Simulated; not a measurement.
Initial-state core-level shifts of the mendelevium ion Md3+ when its valence configuration changes from [Rn] 5f12. All-electron calculation, Dirac Kohn-Sham, PBE, spin-unpolarised, spherical densities, finite nucleus; open shells fill j = l - 1/2 first; Fermi nuclear charge, rms radius 5.89 fm (estimated from 0.836 A^(1/3) + 0.57 fm). Program: a radial shooting solver on a logarithmic mesh with Libxc functionals. Shifts are changes of the shell-averaged eigenvalues in eV (positive: less bound); the change of the density at the nucleus, which sets a Mossbauer isomer shift, is in e/bohr^3, on a base of 1.328e+07.

| valence | 3s | 4p | 4d | 4f | density at nucleus |
|---|---|---|---|---|---|
| 5f11 7s1 | -8.590 | -8.528 | -8.525 | -8.567 | +891 |
| 5f10 7s2 | -17.826 | -17.656 | -17.648 | -17.741 | +1939 |
| 5f11.5 7s0.5 | -4.208 | -4.182 | -4.181 | -4.201 | +425 |
| 5f11 7p1 | -9.581 | -9.522 | -9.520 | -9.561 | +342 |
| 5f10.5 7s0.5 7p1 | -14.113 | -14.006 | -14.002 | -14.068 | +825 |
| 5f10 7p2 | -19.749 | -19.587 | -19.579 | -19.671 | +741 |
| 5f11.5 6d0.5 | -3.131 | -3.110 | -3.109 | -3.131 | +110 |
| 5f11 6d1 | -6.352 | -6.302 | -6.298 | -6.345 | +226 |
| 5f10 6d2 | -13.039 | -12.908 | -12.897 | -12.999 | +470 |

Time and hardware: 10 timed runs behind this took 0.18 to 0.2 s of wall time each (median 0.2 s), on one thread (processor not recorded).
